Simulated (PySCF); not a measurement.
Cl₃Y, triplet, geometry from GFN2-xTB (such geometries of metal compounds can be far from the true shape) (an excited state: the ground state of YCl₃ is a closed-shell singlet) (core potentials on Y).

Input for PySCF:
```python
from pyscf import gto, scf, dft

mol = gto.M(
    atom='''
Y     0.24151734    0.62691312    0.38844030
Cl    1.68510444   -0.84321126   -0.87245213
Cl   -0.87472993   -1.26310920    1.39683844
Cl   -1.36444369    0.66810800   -1.41551406
''',
    basis='def2-svp',
    ecp={'Y': 'def2-svp'},
    spin=2,
    verbose=4,
)

mf = dft.UKS(mol)
mf.xc = 'b3lyp'
mf = mf.density_fit(auxbasis='def2-universal-jkfit')
mf.kernel()
```

Problem. Predict the HOMO energy from DF-B3LYP/def2-SVP (PySCF).

Solution. -3.71 eV

Problem. Predict the total energy from DF-B3LYP/def2-SVP.

Solution. -1418.6220 Eh

Problem. Give the dipole moment at the level DF-B3LYP/def2-SVP.

Solution. 0.63 D

Problem. What <S^2> does DF-B3LYP/def2-SVP give?

Solution. 2.006

These values belong to the state on which the SCF converged, which isn't shown to be the lowest triplet. The highest occupied spin-up level lies above the lowest empty spin-down level, as fits an excited state.

Problem. Roughly what does it cost on one core?

Solution. roughly 14 core-seconds.
